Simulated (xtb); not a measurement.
xtb input (GFN-FF):

```bash
xtb mol.xyz --gfnff --opt tight --chrg 0 --uhf 0
```
mol.xyz:
```
14

C      1.59313510    -0.63906756    -0.11543434
C      1.43638359     0.92210247     0.21526977
C     -0.06425195     0.63991867     0.13555457
C      0.06425195    -0.63991867    -0.13555457
C     -1.43638359    -0.92210247    -0.21526977
C     -1.59313510     0.63906756     0.11543434
H      2.09495382    -0.84999760    -1.06186465
H      2.07230299    -1.22018753     0.67497161
H      1.85029781     1.58665927    -0.54570535
H      1.82764698     1.21646933     1.19113091
H     -1.82764698    -1.21646933    -1.19113091
H     -1.85029781    -1.58665927     0.54570535
H     -2.07230299     1.22018753    -0.67497161
H     -2.09495382     0.84999760     1.06186465
```

Output:

```
-----------------------------------------------------------
     |                   =====================                   |
     |                           x T B                           |
     |                   =====================                   |
     |                         S. Grimme                         |
     |          Mulliken Center for Theoretical Chemistry        |
     |                    University of Bonn                     |
      -----------------------------------------------------------

   xtb is free software: you can redistribute it and/or modify it under
   the terms of the GNU Lesser General Public License as published by
   the Free Software Foundation, either version 3 of the License, or
   (at your option) any later version.

   xtb is distributed in the hope that it will be useful,
   but WITHOUT ANY WARRANTY; without even the implied warranty of
   MERCHANTABILITY or FITNESS FOR A PARTICULAR PURPOSE.  See the
   GNU Lesser General Public License for more details.

   Cite this work as:
   * C. Bannwarth, E. Caldeweyher, S. Ehlert, A. Hansen, P. Pracht,
     J. Seibert, S. Spicher, S. Grimme, WIREs Comput. Mol. Sci., 2020, 11,
     e01493. DOI: 10.1002/wcms.1493

   for GFN2-xTB:
   * C. Bannwarth, S. Ehlert and S. Grimme., J. Chem. Theory Comput., 2019,
     15, 1652-1671. DOI: 10.1021/acs.jctc.8b01176
   for GFN1-xTB:
   * S. Grimme, C. Bannwarth, P. Shushkov, J. Chem. Theory Comput., 2017,
     13, 1989-2009. DOI: 10.1021/acs.jctc.7b00118
   for GFN0-xTB:
   * P. Pracht, E. Caldeweyher, S. Ehlert, S. Grimme, ChemRxiv, 2019, preprint.
     DOI: 10.26434/chemrxiv.8326202.v1
   for GFN-FF:
   * S. Spicher and S. Grimme, Angew. Chem. Int. Ed., 2020, 59, 15665-15673.
     DOI: 10.1002/anie.202004239

   for ALPB and GBSA implicit solvation:
   * S. Ehlert, M. Stahn, S. Spicher, S. Grimme, J. Chem. Theory Comput.,
     2021, 17, 4250-4261. DOI: 10.1021/acs.jctc.1c00471

   for ddCOSMO and CPCM-X implicit solvation:
   * M. Stahn, S. Ehlert, S. Grimme, J. Phys. Chem. A,
     2023, XX, XXXX-XXXX. DOI: 10.1021/acs.jpca.3c04382

   for DFT-D4:
   * E. Caldeweyher, C. Bannwarth and S. Grimme, J. Chem. Phys., 2017,
     147, 034112. DOI: 10.1063/1.4993215
   * E. Caldeweyher, S. Ehlert, A. Hansen, H. Neugebauer, S. Spicher,
     C. Bannwarth and S. Grimme, J. Chem. Phys., 2019, 150, 154122.
     DOI: 10.1063/1.5090222
   * E. Caldeweyher, J.-M. Mewes, S. Ehlert and S. Grimme, Phys. Chem. Chem. Phys.
     2020, 22, 8499-8512. DOI: 10.1039/D0CP00502A

   for sTDA-xTB:
   * S. Grimme and C. Bannwarth, J. Chem. Phys., 2016, 145, 054103.
     DOI: 10.1063/1.4959605

   in the mass-spec context:
   * V. Asgeirsson, C. Bauer and S. Grimme, Chem. Sci., 2017, 8, 4879.
[...]
C4-C3=1.3621         C4-C5=1.5248         C5-C4=1.5248         C5-C6=1.5365         C5-H11=1.1005        C5-H12=1.1005
C6-C3=1.5248         C6-C5=1.5365         C6-H13=1.1005        C6-H14=1.1005        H7-C1=1.1005         H8-C1=1.1005
H9-C2=1.1005         H10-C2=1.1005        H11-C5=1.1005        H12-C5=1.1005        H13-C6=1.1005        H14-C6=1.1005
 C  H  Rav=1.1005 sigma=0.0000  Rmin=1.1005  Rmax=1.1005     8
 C  C  Rav=1.5049 sigma=0.0585  Rmin=1.3621  Rmax=1.5365     7

 selected bond angles (degree)
 --------------------
C4-C1-C2= 86.72                H7-C1-C2=115.01                H7-C1-C4=113.05                H8-C1-C2=115.01
H8-C1-C4=113.05                H8-C1-H7=111.82                C3-C2-C1= 86.72                H9-C2-C1=115.06
H9-C2-C3=112.99                H10-C2-C1=115.06               H10-C2-C3=112.99               H10-C2-H9=111.83
C4-C3-C2= 93.28                C6-C3-C2=173.44                C6-C3-C4= 93.28                C3-C4-C1= 93.28
C5-C4-C1=173.44                C5-C4-C3= 93.28                C6-C5-C4= 86.72                H11-C5-C4=112.99
H11-C5-C6=115.05               H12-C5-C4=112.99               H12-C5-C6=115.05               H12-C5-H11=111.85
C5-C6-C3= 86.72                H13-C6-C3=113.00               H13-C6-C5=115.03               H14-C6-C3=113.00
H14-C6-C5=115.03               H14-C6-H13=111.86

 selected dihedral angles (degree)
 ---------------------------------
C3-C2-C1-C4=  0.00            C3-C2-C1-H7=113.96            C3-C2-C1-H8=246.04            H9-C2-C1-C4=246.10
H9-C2-C1-H7=  0.06            H9-C2-C1-H8=132.15            H10-C2-C1-C4=113.90           H10-C2-C1-H7=227.85
H10-C2-C1-H8=359.94           C4-C3-C2-C1=  0.00            C4-C3-C2-H9=115.88            C4-C3-C2-H10=244.12
C6-C3-C2-C1=180.00            C6-C3-C2-H9=295.88            C6-C3-C2-H10= 64.12           C3-C4-C1-C2=  0.00
C3-C4-C1-H7=244.16            C3-C4-C1-H8=115.84            C5-C4-C1-C2=180.00            C5-C4-C1-H7= 64.16
C5-C4-C1-H8=295.84            C1-C4-C3-C2=  0.00            C1-C4-C3-C6=180.00            C5-C4-C3-C2=180.00
C5-C4-C3-C6=  0.00            C6-C5-C4-C1=180.00            C6-C5-C4-C3=  0.00            H11-C5-C4-C1=295.88
H11-C5-C4-C3=115.88           H12-C5-C4-C1= 64.12           H12-C5-C4-C3=244.12           C5-C6-C3-C2=180.00
C5-C6-C3-C4=  0.00            H13-C6-C3-C2= 64.14           H13-C6-C3-C4=244.14           H14-C6-C3-C2=295.86
H14-C6-C3-C4=115.86           C3-C6-C5-C4=  0.00            C3-C6-C5-H11=246.11           C3-C6-C5-H12=113.89
H13-C6-C5-C4=113.91           H13-C6-C5-H11=  0.00          H13-C6-C5-H12=227.80          H14-C6-C5-C4=246.09
H14-C6-C5-H11=132.20          H14-C6-C5-H12=  0.00
           -------------------------------------------------
          |                Final Singlepoint                |
           -------------------------------------------------
         :::::::::::::::::::::::::::::::::::::::::::::::::::::
         ::                     SUMMARY                     ::
         :::::::::::::::::::::::::::::::::::::::::::::::::::::
         :: total energy              -2.388752198687 Eh    ::
         :: gradient norm              0.000343806744 Eh/a0 ::
         ::.................................................::
         :: bond energy               -2.616080171094 Eh    ::
         :: angle energy               0.047186105376 Eh    ::
         :: torsion energy             0.010961749906 Eh    ::
         :: repulsion energy           0.179337715296 Eh    ::
         :: electrostat energy        -0.003815801347 Eh    ::
Note: The following floating-point exceptions are signalling: IEEE_UNDERFLOW_FLAG IEEE_DENORMAL
normal termination of xtb
         :: dispersion energy         -0.006898646363 Eh    ::
         :: HB energy                  0.000000000000 Eh    ::
         :: XB energy                  0.000000000000 Eh    ::
         :: bonded atm energy          0.000556849538 Eh    ::
         :: external energy            0.000000000000 Eh    ::
         :: add. restraining           0.000000000000 Eh    ::
         :: total charge              -0.000000000000 e     ::
         :::::::::::::::::::::::::::::::::::::::::::::::::::::

           -------------------------------------------------
          |                Property Printout                |
           -------------------------------------------------

molecular dipole:
                 x           y           z       tot (Debye)
 q only:        0.000       0.000       0.000       0.000
           -------------------------------------------------
          |                Geometry Summary                 |
           -------------------------------------------------

      molecular mass/u    :       80.1279414
   center of mass at/Å    :       -0.0001053      -0.0000713      -0.0000166
  moments of inertia/u·Å² :        0.5847581E+02   0.1479613E+03   0.1930390E+03
rotational constants/cm⁻¹ :        0.2882839E+00   0.1139327E+00   0.8732760E-01

 * 15 selected distances

     #   Z          #   Z                                           value/Å
     1   6 C        2   6 C                                       1.5365314 (max)
     2   6 C        3   6 C                                       1.5247684
     1   6 C        4   6 C                                       1.5248035
     3   6 C        4   6 C                                       1.3620695
     4   6 C        5   6 C                                       1.5248229
     3   6 C        6   6 C                                       1.5248407
     5   6 C        6   6 C                                       1.5365179
     1   6 C        7   1 H                                       1.1004818
     1   6 C        8   1 H                                       1.1004818
     2   6 C        9   1 H                                       1.1004800
     2   6 C       10   1 H                                       1.1004800
     5   6 C       11   1 H                                       1.1004725 (min)
     5   6 C       12   1 H                                       1.1004725
     6   6 C       13   1 H                                       1.1004845
     6   6 C       14   1 H                                       1.1004845

 * 2 distinct bonds (by element types)

   Z      Z             #   av. dist./Å        max./Å        min./Å
   1 H    6 C           8     1.1004797     1.1004845     1.1004725
   6 C    6 C           7     1.5049078     1.5365314     1.3620695

optimized geometry written to: xtbopt.xyz

           -------------------------------------------------
          | TOTAL ENERGY               -2.388752198687 Eh   |
          | GRADIENT NORM               0.000343806744 Eh/α |
           -------------------------------------------------
########################################################################
[WARNING] Runtime exception occurred
-1- gfnff_setup: Could not read topology file.
########################################################################

------------------------------------------------------------------------
------------------------------------------------------------------------
 total:
 SCF:
 ANC optimizer:
```
